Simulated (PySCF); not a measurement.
This PySCF input asks for the NMR shieldings of SMILES C(CC(C)(C)[SiH2]P)#N, C$_{5}$H$_{12}$NPSi; the geometry comes from GFN2-xTB.

```python
import basis_set_exchange as bse
import numpy as np
from pyscf import gto, dft
from pyscf.prop import nmr

atoms = """
C    -1.658838   -0.348913    0.939262
C    -0.522645   -0.218306   -0.070279
C    -0.775413   -1.149777   -1.254785
C    -0.480357    1.225037   -0.607075
C    -0.186946    2.174406    0.430326
N     0.052234    2.917192    1.267077
Si    1.162805   -0.656971    0.749804
P     2.714260    0.008401   -0.723783
H    -1.524290    0.346422    1.765419
H    -1.692209   -1.357340    1.345535
H    -2.621001   -0.139306    0.470177
H    -0.871735   -2.178266   -0.913940
H    -1.694567   -0.876582   -1.774165
H     0.047464   -1.102301   -1.968119
H    -1.441244    1.492435   -1.061221
H     0.296463    1.310377   -1.377115
H     1.245797   -2.114273    0.896599
H     1.264953   -0.038991    2.074519
H     2.901863    1.255750   -0.156274
H     3.778256   -0.538316   -0.034999
"""
names = dict.fromkeys(["C", "N", "Si", "P", "H"], "pcSseg-1")
basis = {el: gto.basis.parse(bse.get_basis(n, elements=[el], fmt="nwchem")) for el, n in names.items()}
mol = gto.M(atom=atoms, basis=basis, charge=0, verbose=0)
mf = dft.RKS(mol, xc="PBE0")
mf.grids.level = 2
mf.grids.alignment = dft.numint.BLKSIZE   # the property module wants whole blocks of grid points
mf.conv_tol = 1e-9
mf.kernel()

calc = nmr.RKS(mf)   # GIAO
C = mf.mo_coeff
Co = C[:, mf.mo_occ > 0]
resp = mf.gen_response(singlet=True, hermi=2)
def vind(x):   # induced exchange potential for any number of trial vectors
    d = np.einsum("pi,xij,qj->xpq", C, 2 * x.reshape(-1, C.shape[1], Co.shape[1]), Co, optimize=True)
    return np.einsum("xpq,pi,qj->xij", resp(d - d.transpose(0, 2, 1)), C, Co, optimize=True).ravel()
mo1, _ = nmr.rhf.solve_mo1(calc, with_cphf=vind)
sigma = calc.kernel(mo1)
for i, s in enumerate(sigma):   # ppm
    w = np.linalg.eigvalsh((s + s.T) / 2)
    print("%2d %-2s iso %8.1f  s11 %8.1f  s22 %8.1f  s33 %8.1f" % (i, mol.atom_pure_symbol(i), w.mean(), *w))
```

Question: Give the expected output.

Answer: 
```
 0 C  iso    159.5  s11    142.1  s22    150.1  s33    186.3
 1 C  iso    163.4  s11    154.8  s22    163.8  s33    171.5
 2 C  iso    159.5  s11    142.5  s22    149.5  s33    186.6
 3 C  iso    158.2  s11    143.0  s22    152.6  s33    179.2
 4 C  iso     63.0  s11    -53.4  s22    -49.1  s33    291.5
 5 N  iso    -35.3  s11   -202.7  s22   -200.7  s33    297.4
 6 Si iso    380.1  s11    337.0  s22    363.6  s33    439.8
 7 P  iso    635.9  s11    575.0  s22    622.5  s33    710.1
 8 H  iso     29.8  s11     25.4  s22     28.5  s33     35.6
 9 H  iso     30.5  s11     26.0  s22     28.3  s33     37.3
10 H  iso     30.8  s11     26.9  s22     27.7  s33     37.7
11 H  iso     30.6  s11     26.4  s22     27.7  s33     37.8
12 H  iso     30.9  s11     26.9  s22     28.3  s33     37.7
13 H  iso     30.1  s11     24.5  s22     30.0  s33     35.8
14 H  iso     29.9  s11     25.3  s22     28.8  s33     35.7
15 H  iso     29.4  s11     26.3  s22     28.4  s33     33.5
16 H  iso     27.7  s11     23.8  s22     26.3  s33     33.0
17 H  iso     26.8  s11     23.3  s22     25.5  s33     31.7
18 H  iso     30.4  s11     24.1  s22     28.6  s33     38.3
19 H  iso     30.7  s11     24.9  s22     26.7  s33     40.5
```

These numbers come from an equivalent density-fitted implementation of the same equations, which agrees with the script to about 0.01 ppm for H and up to a few tenths of a ppm for heavy atoms, so last digits may differ.

Question: Turn these shieldings into chemical shifts. δ = σ(ref) − σ, references computed at the same level: ¹³C (σref 186.93), ²⁹Si (σref 349.16), ¹H (σref 31.72) vs TMS; ¹⁵N (σref 267.73) against NH3; ³¹P (σref 318.38) against H3PO4.

Answer: Averaging equivalent atoms: C 4: 123.9; C 3: 28.7; C 0/2: 27.4; C 1: 23.6; N 5: 303.1; Si 6: -31.0; P 7: -317.5; H 16/17: 4.45; H 14/15: 2.05; H 8/9/10/11/12/13: 1.24; H 18/19: 1.18 ppm. Experimental scales use liquid or dissolved standards, which lie at an offset from isolated NH3 (liquid NH3: subtract about 20 ppm) and H3PO4. Unscaled 15N shifts of sp2 nitrogen come out 20 to 40 ppm too high even then.

Size and cost of the density-fitted run: 210 basis functions, 71 s wall time on 1 thread of an Arm Neoverse N1, shared host; peak memory 0.97 GiB.
